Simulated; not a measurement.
Reactions of `CC([SiH3])=CN`.

Isolated molecules relaxed with PBE0-D4/def2-TZVP; ΔE leaves out vibrations. CBS: MP2 limit from def2 TZ/QZ plus the TZ coupled-cluster correction, frozen cores. This one scheme is used for every species. Double bonds are as drawn, so ΔE can hold a change between cis and trans. Triplets are unrestricted, without spin–orbit coupling. For Br outer-core shells are correlated without core-valence functions, which leaves a few kJ/mol of doubt a bond. Scalar relativity is left out up to krypton. One conformer a species, not always the lowest.

```json
{"reaction": "`C/C([SiH3])=C\\N` + `FC1=C(Br)C1` → `[SiH3]C1=C(Br)C1` + `C/C(F)=C/N`", "CCSD/CBS(def2) (kJ/mol)": "-61", "MP2/CBS(def2) (kJ/mol)": "-57", "CCSD(T)/CBS(def2) (kJ/mol)": "-58"}
{"reaction": "`C/C([SiH3])=C\\N` → `N/C=C/[SiH3]` + `[CH2]` (triplet)", "CCSD/CBS(def2) (kJ/mol)": "426", "MP2/CBS(def2) (kJ/mol)": "454", "CCSD(T)/CBS(def2) (kJ/mol)": "439"}
{"reaction": "`C/C([SiH3])=C\\N` + `OB(O)[SiH3]` → `OB([SiH3])O[SiH3]` + `C/C=C/N`", "CCSD/CBS(def2) (kJ/mol)": "-92", "MP2/CBS(def2) (kJ/mol)": "-85", "CCSD(T)/CBS(def2) (kJ/mol)": "-88"}
{"reaction": "`C/C([SiH3])=C\\N` → `CC(C)=N[SiH3]`", "CCSD/CBS(def2) (kJ/mol)": "-46", "MP2/CBS(def2) (kJ/mol)": "-41", "CCSD(T)/CBS(def2) (kJ/mol)": "-45"}
{"reaction": "`C/C([SiH3])=C\\N` + `NCBCl` → `[SiH3]NCBCl` + `C/C=C/N`", "CCSD/CBS(def2) (kJ/mol)": "-28", "MP2/CBS(def2) (kJ/mol)": "-22", "CCSD(T)/CBS(def2) (kJ/mol)": "-25"}
{"reaction": "`C/C([SiH3])=C\\N` + H–F → `C/C([SiH3])=C\\F` + NH₃", "CCSD/CBS(def2) (kJ/mol)": "30", "MP2/CBS(def2) (kJ/mol)": "43", "CCSD(T)/CBS(def2) (kJ/mol)": "32"}
{"reaction": "`C/C([SiH3])=C\\N` → `CNC1C[SiH2]1`", "CCSD/CBS(def2) (kJ/mol)": "108", "MP2/CBS(def2) (kJ/mol)": "106", "CCSD(T)/CBS(def2) (kJ/mol)": "108"}
{"reaction": "`C/C([SiH3])=C\\N` + H₂ → `C/C=C/N` + SiH₄", "CCSD/CBS(def2) (kJ/mol)": "-15", "MP2/CBS(def2) (kJ/mol)": "2", "CCSD(T)/CBS(def2) (kJ/mol)": "-8"}
{"reaction": "`C/C([SiH3])=C\\N` + H₂ → `N/C=C/[SiH3]` + CH₄", "CCSD/CBS(def2) (kJ/mol)": "-69", "MP2/CBS(def2) (kJ/mol)": "-59", "CCSD(T)/CBS(def2) (kJ/mol)": "-64"}
{"reaction": "`C/C([SiH3])=C\\N` → `C=CCN[SiH3]`", "CCSD/CBS(def2) (kJ/mol)": "-12", "MP2/CBS(def2) (kJ/mol)": "-3", "CCSD(T)/CBS(def2) (kJ/mol)": "-8"}
```

Largest T1 diagnostic: 0.014, for `OB([SiH3])O[SiH3]`.

Wall times of runs on species here (2 to 14 atoms): PBE0-D4/def2-TZVP relaxation (20 runs), 0.15 to 67 s each; PBE0-D4/def2-TZVP vibrational analysis (12 runs), 0.15 s to 4.2 min each. They ran on 2 to 4 threads of various AMD EPYC, Arm Neoverse and Intel Xeon processors (where recorded). Some hosts were shared with other jobs. The program was a development build.
